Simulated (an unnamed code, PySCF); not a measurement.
C2H6N (SMILES C=[NH+]C), charge +1, singlet, geometry from GFN2-xTB, with bond 6-2 at 1.8 times its length. Base run: CASSCF(4,5)/STO-3G run with PySCF.

Here is a job for PySCF.
```python
from pyscf import gto, scf, mcscf
import numpy

mol = gto.M(
    atom='''
C     1.19449783    0.20957494   -0.25641419
N     0.15901748   -0.25825353    0.29751899
C    -1.19342336    0.04795778   -0.04208071
H     1.10961847    0.91670945   -1.07502911
H     2.18679999   -0.07881493    0.06660502
H     0.33602026   -1.45885429    1.68702341
H    -1.70754497    0.46014207    0.82955100
H    -1.24527651    0.75862457   -0.86516323
H    -1.72051849   -0.86882881   -0.31709313
''',
    basis='sto-3g',
    charge=1,
    verbose=4,
)

mf = scf.RHF(mol)
mf.kernel()
mc = mcscf.CASSCF(mf, 5, 4)
mc.fix_spin_(ss=0.0)
mc.kernel()
occ = numpy.linalg.eigvalsh(mc.fcisolver.make_rdm1(mc.ci, mc.ncas, mc.nelecas))[::-1]
ss = mc.fcisolver.spin_square(mc.ci, mc.ncas, mc.nelecas)[0]
print('natural occupations', occ.round(4), ' <S^2>', round(ss, 4))
```

Programs used: unnamed code, PySCF; a row that names a program was run with it.

The base run was repeated with changes; each row names its change, and settings that it needs were set with it.

```csv
change,ΔE vs base (mEh),natural occupations,<S^2> of the state
base,0.000,1.90 1.79 0.21 0.10 0.00,0.00
code = unnamed,0.010,-,-
orbitals = fixed (CASCI),[?],[?],0.00
"active space = 10 electrons, 9 orbitals",-54.520,2.00 1.99 1.98 1.90 1.79 0.21 0.10 0.02 0.02,0.00
start = MP2 natural orbitals,0.000,1.90 1.79 0.21 0.10 0.00,0.00
correction = SC-NEVPT2,-128.7,1.90 1.79 0.21 0.10 0.00,0.00
fix_spin_ = off,0.000,1.90 1.79 0.21 0.10 0.00,0.00
"active space = 4 electrons, 6 orbitals",-0.321,1.90 1.79 0.21 0.10 0.00 0.00,0.00
state_average = 2 states,2.706,-,-
solver = newton,[?],1.90 1.79 0.21 0.10 0.00,0.00
"active space = 2 electrons, 3 orbitals",[?],[?],0.00
```

Problem. What belongs in the gaps?

Solution. 
- orbitals = fixed (CASCI), ΔE vs base (mEh): 53.221
- orbitals = fixed (CASCI), natural occupations: 1.95 1.87 0.13 0.05 0.00
- solver = newton, ΔE vs base (mEh): 1.629
- active space = 2 electrons, 3 orbitals, ΔE vs base (mEh): 44.003
- active space = 2 electrons, 3 orbitals, natural occupations: 1.78 0.22 0.00

Active orbitals are taken around the Fermi level unless the row says otherwise; CASSCF can end in different local minima, and two programs can end on different orbitals. State-averaged rows give the lowest state.
